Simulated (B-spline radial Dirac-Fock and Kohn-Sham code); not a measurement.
## Photoelectron lines of Au⁵⁺ at 3630 eV

System: Au⁵⁺, configuration [Xe] 4f14 5d6.

Model: Dirac-Hartree-Slater photoionisation with all multipoles and Dirac-Fock thresholds. Program: an atomic code on a B-spline grid. The asymmetry parameter β is from the dipole term alone. Kinetic energies are from the vacuum level. Open shells are spread statistically over j, without multiplet splitting.

```tsv
subshell	electrons	binding (eV)	kinetic (eV)	σ (kb)	β
M1 (3s)	2	3516.5	113.5	21.2	1.87
M2 (3p1/2)	2	3237.4	392.6	31.2	1.12
M3 (3p3/2)	4	2832.5	797.5	74.0	1.31
M4 (3d3/2)	4	2375.1	1254.9	105	1.07
M5 (3d5/2)	6	2289.6	1340.4	?	?
N1 (4s)	2	850.4	2779.6	7.10	1.91
N2 (4p1/2)	2	731.0	2899.0	8.92	1.69
N3 (4p3/2)	4	633.4	2996.6	18.5	1.71
N4 (4d3/2)	4	438.0	3192.0	17.0	1.39
N5 (4d5/2)	6	419.9	3210.1	23.4	1.34
N6 (4f5/2)	6	167.5	3462.5	5.00	1.00
N7 (4f7/2)	8	163.8	3466.2	6.23	0.98
O1 (5s)	2	194.0	3436.0	1.55	1.91
O2 (5p1/2)	2	152.3	3477.7	1.70	1.72
O3 (5p3/2)	4	134.9	3495.1	3.35	1.75
O4 (5d3/2)	2.4	78.07	3551.9	1.27	1.42
O5 (5d5/2)	3.6	75.97	3554.0	1.73	1.36
```

Q: What are σ and β for M5 (3d5/2)?

A: σ = 145 kb, the largest of all subshells and 31 % of the total, and β = 1.13.

Values without a named source are computed, but for edge energies of neutral atoms, which are taken from tables.
